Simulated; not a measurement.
Results of a calculation; reference values are marked as such.
The radium ion Ra80+, 8 electrons, occupied as [He] 2s2 2p4 (the NIST ground configuration). Level of theory: Dirac Kohn-Sham, LDA (Slater exchange, Perdew-Wang correlation), spin-unpolarised, spherical densities, point nucleus; open shells fill j = l - 1/2 first (a radial shooting solver on a logarithmic mesh with Libxc functionals).

Normalised radial functions P(r) = r R(r) (large component), r in bohr:

```
   r/bohr * 2p1/2, o 2p3/2 (the largest magnitude, 4.22, reaches the edge; | marks zero, & curves that meet)
  0.00165 |o *
 0.002031 |o  *
 0.002521 |o   *
 0.003129 | o   *
 0.003852 |  o    *
 0.004781 |   o     *
 0.005886 |     o      *
 0.007306 |       o        *
 0.008995 |           o        *
  0.01116 |               o         *
  0.01385 |                    o          *
  0.01706 |                          o          *
  0.02117 |                                  o         *
  0.02607 |                                         o       *
  0.03235 |                                               o     *
  0.03983 |                                                   o  *
  0.04943 |                                                   &
  0.06135 |                                           *   o
  0.07554 |                                *     o
  0.09375 |                     *    o
   0.1154 |           *    o
   0.1433 |    *  o
   0.1764 | *o
   0.2189 *o
   0.2717 &
   0.3345 &
   0.4151 &
```

2p1/2: eigenvalue -26808 eV, 0 radial nodes, <r> = 0.0480 bohr, 90 % of the charge inside 0.0805 bohr. 2p3/2: eigenvalue -23560 eV, 0 radial nodes, <r> = 0.0571 bohr, 90 % of the charge inside 0.0924 bohr.

The calculation behind this took 0.04 s on one thread (processor not recorded).
